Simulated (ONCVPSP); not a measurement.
# An odd input for ONCVPSP 4.0.1 (Pu)

Command:

```bash
oncvpsp.x < Pu.dat > Pu.out
```

Input:

```
# ATOM AND REFERENCE CONFIGURATION
# atsym  z   nc   nv     iexc    psfile
  Pu 94.00   13    4  -001012      upf
#
#   n    l    f
    1    0    2.00
    2    0    2.00
    2    1    6.00
    3    0    2.00
    3    1    6.00
    3    2   10.00
    4    0    2.00
    4    1    6.00
    4    2   10.00
    4    3   14.00
    5    0    2.00
    5    1    6.00
    5    2   10.00
    5    3    6.00
    6    0    2.00
    6    1    6.00
    7    0    1.00
#
# PSEUDOPOTENTIAL AND OPTIMIZATION
# lmax
    3
#
#   l,   rc,      ep,       ncon, nbas, qcut
    0    1.95    0.00    3    8    5.80
    1    2.80    0.00    4    5    5.40
    2    2.65    0.09    3    6    4.10
    3    1.80    0.00    5    9   10.60
#
# LOCAL POTENTIAL
# lloc, lpopt,  rc(5),   dvloc0
    4    3    1.50    2.00
#
# VANDERBILT-KLEINMAN-BYLANDER PROJECTORs
# l, nproj, debl
    0    2    2.80
    1    2    0.30
    2    2    2.30
    3    2    2.80
#
# MODEL CORE CHARGE
# icmod, fcfact, rcfact
    3    4.50    1.35
#
# LOG DERIVATIVE ANALYSIS
# epsh1, epsh2, depsh
   -4.00    5.00    0.02
#
# OUTPUT GRID
# rlmax, drl
    6.00    0.01
#
# TEST CONFIGURATIONS
# ncnf
    4
# nvcnf
#   n    l    f
    4
    5    3    6.00
    6    0    2.00
    6    1    6.00
    7    0    2.00
#
    4
    5    3    6.00
    6    0    2.00
    6    1    6.00
    7    0    0.00
#
    4
    5    3    5.00
    6    0    2.00
    6    1    6.00
    7    0    0.00
#
    5
    5    3    6.00
    6    0    2.00
    6    1    6.00
    7    0    0.00
    6    2    1.00
#
```

This is an input that runs to its end, with one change: nbas of l = 1 set to 5. The unchanged file is no sound one. Note: no bound ghost flagged; GHOST(+) flagged for s at 109.2 eV.

Question: How does the run end?

Answer: The program refuses the input: "test_data: must have ncon+3 <= nbas <= ncon+5, l= 1".

```
ONCVPSP  (Optimized Norm-Conservinng Vanderbilt PSeudopotential)
scalar-relativistic version 4.0.1

test_data: must have ncon+3 <= nbas <= ncon+5, l=   1
 for nproj=2
ERROR: test_data found   1 ERROR; stopping
```
